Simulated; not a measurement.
Q: Ionisation ladder of francium, from Fr LXXII to Fr LXXVI. Each ion is in the ground configuration listed by NIST, and IE = E(next ion) - E(this ion). All-electron calculation, scalar-relativistic Kohn-Sham, PBEsol, spin-unpolarised, spherical densities, finite nucleus; Fermi nuclear charge, rms radius 5.6951 fm. Program: a radial shooting solver on a logarithmic mesh with Libxc functionals.

| species | configuration | IE, Delta-SCF (eV) | -e(HOMO) (eV) | HOMO | <r> HOMO (bohr) |
|---|---|---|---|---|---|
| Fr LXXII | [Ne] 3s2 3p4 | 9024.8 | 8952.7 | 3p | 0.150 |
| Fr LXXIII | [Ne] 3s2 3p3 | 9180.0 | 9107.5 | 3p | 0.150 |
| Fr LXXIV | [Ne] 3s2 3p2 | ? | 9262.3 | 3p | 0.149 |
| Fr LXXV | [Ne] 3s2 3p1 | 9489.5 | 9416.9 | 3p | 0.148 |
| Fr LXXVI | [Ne] 3s2 | ? | 10387.8 | 3s | 0.148 |

Estimate the withheld Delta-SCF values.

A: Fr LXXIV: 9335.0 eV (NIST 9890); Fr LXXVI: 10459.5 eV (NIST 10420).

Beside tabulated values, note that spin-unpolarised runs miss the spin-polarisation part of the exchange energy of open shells, and scalar-relativistic runs lack spin-orbit coupling.

Run times: 6 timed runs behind this took 0.05 to 3.4 s of wall time each (median 0.06 s), on one thread (processor not recorded).
